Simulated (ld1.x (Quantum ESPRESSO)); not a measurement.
# Pseudopotential generation for Lr: TM semilocal, Wu–Cohen, scalar-relativistic.

lawrencium, norm-conserving Troullier–Martins (semilocal form), made with ld1.x (Quantum ESPRESSO) 7.5 (Wu–Cohen, scalar-relativistic). Core [Xe] 4f14 5d10, reference 5f14 6s2 6p6 6d0 7s1 7p0 (charge +2). Waves: 6s (bound): rc 2.00 bohr; 6p (bound): rc 2.55 bohr; 5f (bound): rc 1.55 bohr; 6d (bound, empty): rc 3.65 bohr. Local part: the d channel. Core correction: Bessel-smoothed model core, default radius (core density twice the valence density).

Occupied shells without a wave of their own: 7s. They enter only through the test configuration that unscreens the potential, and ld1.x also counts them in the model core charge.

All-electron outer shells of the reference configuration (Wu–Cohen, scalar-relativistic, ld1.x):

| shell | level (eV) | outermost node (bohr) | outermost maximum (bohr) |
| --- | --- | --- | --- |
| 5p | -335.83 | 0.34 | 0.58 |
| 5d | -174.52 | 0.36 | 0.64 |
| 6s | -87.69 | 0.62 | 1.07 |
| 6p | -46.27 | 0.72 | 1.32 |
| 5f | -28.26 | 0.35 | 0.76 |
| 7s | -18.20 | 1.39 | 2.63 |
| 6d | -15.52 | 0.86 | 1.92 |
| 7p | -11.40 | 1.79 | 3.59 |

**Question.** Does the generator finish with these settings?

**Answer.** Yes, a potential is produced.

**Question.** Estimate the cutoffs (Ry, on a coarse ladder) from which the occupation-weighted sum of valence levels, in a spherical-Bessel basis at the reference potential, stays within 10 and 1 mRy of its value at 400 Ry.

**Answer.** 160 Ry and 230 Ry.

**Question.** Which valence shell sets the plane-wave cutoff?

**Answer.** 5f: its level needs 160 Ry to come within 1 mRy, against 45 Ry for 6s.

Its largest configuration-test error is -7427 meV (5f13 6s2 6p6 6d0 7s0 7p0), which is poor. 4 of 7 tests not solved or not reliable. Not counted: 5f14 6s2 6p5 6d0 7s2 7p1 (solver errors, printed error -4.3 eV); 5f14 6s2 6p6 6d1 7s1 7p1 (solver errors, printed error -3.2 eV); 5f14 6s2 6p6 6d0 7s1 7p2 (solver errors, printed error -33.0 eV).

ld1.x takes every shell without a wave as core, so the model core holds the 7s electrons as well and exchange and correlation see them twice. This cancels in the reference configuration, but the file is broken for other ones, and its errors say nothing about a proper core correction.

The run behind this took 2.1 s (wall time) on one thread (processor not recorded).
